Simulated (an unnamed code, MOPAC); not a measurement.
cubic cage (HSiO1.5)7(tert-butylSiO1.5), neutral singlet in the gas phase. 

Z-matrix (Å, degrees):
```
Si
O 1 1.6684
Si 2 1.6569 1 148.52
O 3 1.6613 2 109.98 1 -60.47
Si 4 1.6602 3 147.53 2 60.19
O 5 1.6602 4 109.96 3 -60.19
O 5 1.6608 6 109.82 4 -120.95
Si 7 1.6604 5 147.67 6 60.52
O 8 1.6604 7 109.84 5 60.45
O 8 1.6604 7 109.84 5 -60.46
Si 10 1.6607 8 147.65 7 60.46
O 11 1.6602 10 109.82 8 60.52
O 11 1.6602 12 109.96 10 120.95
Si 9 1.6608 8 147.67 7 -60.44
O 14 1.6602 9 109.82 8 -60.52
O 14 1.6602 15 109.96 9 -120.95
Si 15 1.6613 14 147.55 16 -60.23
O 17 1.6569 15 109.98 14 60.24
Si 6 1.6613 5 147.54 4 60.21
O 19 1.6569 6 109.98 5 -60.23
H 8 1.4802 7 109.10 5 179.99
H 11 1.4803 12 109.08 17 179.74
H 14 1.4803 15 109.08 17 -179.81
H 5 1.4803 6 109.08 19 179.79
H 17 1.4808 18 109.21 1 -179.97
H 3 1.4808 2 109.21 1 -179.98
H 19 1.4808 20 109.21 1 180.00
C 1 1.8753 2 109.92 3 179.99
C 28 1.5413 1 108.46 2 -179.97
H 29 1.1090 28 111.49 1 60.33
H 29 1.1090 30 107.89 28 122.75
H 29 1.1117 30 107.80 31 116.17
C 28 1.5413 29 110.46 30 179.08
H 33 1.1090 28 111.50 29 -58.40
H 33 1.1090 34 107.89 28 122.75
H 33 1.1117 34 107.80 35 116.17
C 28 1.5413 29 110.46 30 -58.42
H 37 1.1090 28 111.50 29 179.06
H 37 1.1090 38 107.89 28 122.75
H 37 1.1117 38 107.80 39 116.17
```
Charge 0, spin multiplicity 1.

All levels are single points at this geometry (PBE-D3(BJ)/def2-SVP); Pople sets use spherical d functions. Orbital energies aren't observables, and empty levels follow the basis.

```csv
level,HOMO (eV),LUMO (eV),gap (eV),dipole (D),"vertical IE, Delta-SCF (eV)"
PBE-D3(BJ)/def2-SVP in the unnamed code,-6.89,-0.30,6.59,1.05,–
PBE0-D3(BJ)/def2-SVP in the unnamed code,-8.20,0.52,8.73,1.04,–
AM1 in MOPAC,-9.91,0.92,10.83,0.56,–
PM3 in MOPAC,-7.67,2.11,9.78,0.42,–
PM6 in MOPAC,-9.48,0.02,9.50,1.49,–
PM7 in MOPAC,-9.78,0.18,9.96,1.51,–
```

The unnamed code is an electronic-structure program.
